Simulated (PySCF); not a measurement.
PySCF 2.14 output of an unrestricted LDA calculation on a single atom or ion in aug-cc-pwCVDZ-PP with ECP60MDF, with a scalar-relativistic core potential:

```
SCF conv_tol = 1e-09
number electrons alpha = 14  beta = 11
    P. A. M. Dirac.,  Math. Proc. Cambridge Philos. Soc. 26, 376 (1930)
    F. Bloch.,  Z. Phys. 57, 545 (1929)
    S. H. Vosko, L. Wilk, and M. Nusair.,  Can. J. Phys. 58, 1200 (1980)
cycle= 1 E= -261.916899536672  delta_E= -0.0121  |g|= 0.0395  |ddm|= 1.08
cycle= 2 E= -261.917169761528  delta_E= -0.00027  |g|= 0.0186  |ddm|= 0.134
cycle= 3 E= -261.917224774884  delta_E= -5.5e-05  |g|= 0.00258  |ddm|= 0.0379
cycle= 4 E= -261.917227472994  delta_E= -2.7e-06  |g|= 0.000176  |ddm|= 0.0118
cycle= 5 E= -261.917227488481  delta_E= -1.55e-08  |g|= 9.68e-06  |ddm|= 0.000799
cycle= 6 E= -261.917227488536  delta_E= -5.54e-11  |g|= 2.41e-07  |ddm|= 6.47e-05
converged SCF energy = -261.917227488536  <S^2> = 3.7505438  2S+1 = 4.0002719
```

The run itself started from symmetry-adapted Hartree-Fock orbitals and held the occupation by maximum overlap, on a logarithmic radial grid, so the iterations belong to that start.

Q: Which element, charge and spin multiplicity is this?

A: At (astatine, neutral), multiplicity 4; the state was [Xe] 4f14 5d10 6s2 6p4 7s1, high-spin 4P determinant (an excited configuration).

Energies and moments cover only the electrons outside the core potential. Spin-orbit coupling is strong in this species (close to jj coupling), so the high-spin LS determinant is a model state, not a physical level. The outer electron is Rydberg-like, and this basis confines it to a smaller radius and binds it less than a complete one would.
